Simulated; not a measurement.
Relaxation path of [HfCl3(OSiH3)]+ (multiplicity 2). Calculation: PBE0/def2-TZVP with def2 ECPs, unrestricted as run.

```xyz
9

Hf     0.3127     0.6372     1.2993
Cl     2.1139     1.6961     2.1527
Cl    -0.7906    -0.2318     3.0451
Cl    -1.0368     2.2252     0.4087
O      0.6556    -0.5710    -0.0582
Si    -0.1748    -0.8969    -1.4407
H     -1.5477    -1.2845    -1.0613
H      0.6212    -1.9764    -2.1352
H     -0.1536     0.4021    -2.2104
```
Charge +1, spin multiplicity 2.

Energy above the end point at the optimiser's evaluations (trial steps that it rejected included):

```
evaluation | kcal/mol
        1 | ############################## 19.24
        4 | ####### 4.17
        6 | ### 2.02
        9 | # 0.36
       11 |  0.14
       14 |  0.01
       16 |  0.01
       19 |  0.00
       21 |  0.00
       24 |  0.00
       26 |  0.00
       29 |  0.00
```

Distances along the way (Å):

```tsv
evaluation	Hf1–Si6
1	3.18
6	3.61
12	3.66
17	3.66
23	3.66
29	3.66
```

Outcome: the Hf–O–Si angle opens from bent to nearly linear, which lengthens the non-bonded Hf1–Si6 contact; no bond breaks, and the centre is tetrahedral; minimum (Cs). Spin–orbit coupling is left out, which matters for heavy atoms. No other multiplicity that converged ends lower. <S²> = 0.76.
